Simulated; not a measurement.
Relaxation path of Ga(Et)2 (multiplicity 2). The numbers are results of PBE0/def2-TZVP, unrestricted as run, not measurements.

```xyz
15

Ga     0.4651     0.9149     0.8566
C      1.8406    -0.7956     1.1406
C      1.1660    -2.0670     0.5093
H      2.0303    -1.0115     2.1379
H      2.7747    -0.6605     0.5755
H      0.9525    -1.9051    -0.5811
H      0.1593    -2.2231     1.0241
H      1.7903    -2.9242     0.6030
C     -1.3491     0.7386    -0.4141
C     -1.5643     2.1200    -1.0933
H     -2.2305     0.4612     0.1997
H     -1.1763    -0.0184    -1.1680
H     -0.7185     2.3687    -1.7629
H     -1.6529     2.9332    -0.3430
H     -2.4870     2.0688    -1.6843
```
Charge 0, spin multiplicity 2.

Energy above the end point at the optimiser's evaluations (trial steps that it rejected included):

```
evaluation | kcal/mol
        1 | ############################## 15.44
        2 | #### 2.27
        4 | # 0.32
        5 | # 0.29
        6 |  0.24
        8 |  0.14
        9 |  0.09
       11 |  0.03
       12 |  0.01
       13 |  0.00
       15 |  0.00
       16 |  0.00
```

Distances along the way (Å):

```
evaluation  Ga1–C9  Ga1–C2  C2–H4
----------  ------  ------  -----
1             2.22    2.21   1.04
4             2.01    2.01   1.10
7             2.02    2.02   1.09
10            2.01    2.02   1.10
13            2.01    2.02   1.10
16            2.01    2.01   1.10
```

Outcome: the intended bonds are there, in a shape that is bent, 120°; very flat minimum (lowest mode 5i cm⁻¹; its symmetry is not resolved) (C1 as found, close to Cs). No other multiplicity that converged ends lower. <S²> = 0.75.
